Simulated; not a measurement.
Ce3+, 55 electrons, occupied as [Kr] 4d10 4f1 5s2 5p5.75 5d0.25 (fractional occupations, a model configuration).

Method: Dirac Kohn-Sham, PBE, spin-unpolarised, spherical densities, finite nucleus; open shells fill j = l - 1/2 first; Fermi nuclear charge, rms radius 4.8771 fm; computed with a radial shooting solver on a logarithmic mesh with Libxc functionals.

Energy parts (hartree):
part                       energy
total                  -8863.2402
kinetic                 9508.2983
electron-nucleus      -21539.3968
Hartree                 3377.2543
exchange-correlation    -209.3960

Orbitals (lengths in bohr, moments of r in powers of bohr; r(90%) holds 90 % of the orbital's charge):
orbital  occ.  eigenvalue (hartree)      <r^2>  r(90%)      <r^4>   <1/r>  small-component weight
1s1/2       2             -1479.366  0.0008209  0.0443  1.776e-06   63.34                4.61e-02
2s1/2       2             -237.5236    0.01300   0.163  0.0002923   14.93                1.00e-02
2p1/2       2             -224.3148   0.009534   0.145  0.0001839   14.91                1.00e-02
2p3/2       4             -207.9029    0.01080   0.153  0.0002293   13.51                9.44e-03
3s1/2       2             -51.84420    0.08862   0.409    0.01191   5.389                3.07e-03
3p1/2       2             -46.24903    0.08352   0.403    0.01109   5.302                3.01e-03
3p3/2       4             -43.02360    0.09105   0.420    0.01310   4.952                2.84e-03
3d3/2       4             -33.23945    0.07456   0.394    0.01004   4.817                2.72e-03
3d5/2       6             -32.54682    0.07670   0.399    0.01057   4.728                2.67e-03
4s1/2       2             -11.19655     0.4583   0.915     0.3054   2.233                9.45e-04
4p1/2       2              -9.11796     0.4895   0.954     0.3583   2.129                8.79e-04
4p3/2       4              -8.42517     0.5306   0.993     0.4210   2.015                8.25e-04
4d3/2       4              -5.01208     0.6323    1.11     0.6500   1.797                6.81e-04
4d5/2       6              -4.89064     0.6488    1.12     0.6845   1.769                6.67e-04
5s1/2       2              -2.35340      2.524    2.15      9.230  0.8855                2.15e-04
5p1/2       2              -1.77521      3.116    2.40      14.43  0.7905                1.76e-04
5p3/2    3.75              -1.66861      3.386    2.51      17.02  0.7525                1.63e-04
4f5/2       1              -1.07888      1.415    1.79      4.879   1.240                3.53e-04
4f7/2       0              -1.06623      1.440    1.81      5.059   1.230                3.48e-04
5d3/2    0.25              -0.88630      6.120    3.44      58.92  0.5539                9.25e-05
5d5/2       0              -0.87452      6.268    3.48      61.70  0.5466                9.05e-05

The highest occupied level is 5d3/2 at -24.118 eV. The configuration is held as typed, so some empty levels lie below it. The electron density at the nucleus is 3.829e+05 e/bohr^3. Summed over all electrons, <r^2> = 38.92 bohr^2, which gives a Langevin (diamagnetic) susceptibility term of -30.8 x 10^-6 cm^3/mol. The density falls to 0.001 e/bohr^3 at r = 3.52 bohr.

Time and hardware: the run behind this took 0.2 s (wall time) on one thread (processor not recorded).
